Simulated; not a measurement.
Two isomers of CH7B2FOSi: A = `BBO[SiH](C)F`, B = `BOC(F)B[SiH3]`.

Computed with an electronic-structure code on PBE0-D4/def2-TZVP structures; ΔE is electronic, products minus reactants. CCSD(T)/CBS is the MP2 limit (def2-TZVPP, def2-QZVPP) plus CCSD(T) − MP2 in def2-TZVPP, frozen cores. Functionals use def2-TZVPP. One conformer a species, not always the lowest.

Q: Which is lower in electronic energy at CCSD(T)/CBS, and by how much? (Estimate.)

A: Computed: A, by 410.4 kJ/mol.

Q: Give E(B) − E(A) in kJ/mol with PBE0-D4, B2PLYP, ωB97M-V, CCSD(T)/def2-TZVPP, MP2/def2-TZVPP, HF/def2-TZVPP, CCSD/def2-TZVPP. (An estimate is asked.)

A: the program gave: PBE0-D4 388.1, B2PLYP 406.6, ωB97M-V 401.7, CCSD(T)/def2-TZVPP 400.4, MP2/def2-TZVPP 420.7, HF/def2-TZVPP 419.4, CCSD/def2-TZVPP 406.0. None reverses the order clearly.

Largest T1 diagnostic: 0.014.

From PBE to PBE0 (25 % exact exchange), in def2-TZVPP and without D4, E(B) − E(A) moves by +17.0 kJ/mol.

Wall times of runs on species here (13 atoms): PBE0-D4/def2-TZVPP single point (2 runs), 4.1 to 4.2 s each; CCSD(T)/def2-TZVPP single point (2 runs), 18 to 19 min each. They ran on 4 threads of Arm Neoverse V1. The hosts were shared with other jobs. The program was a development build.
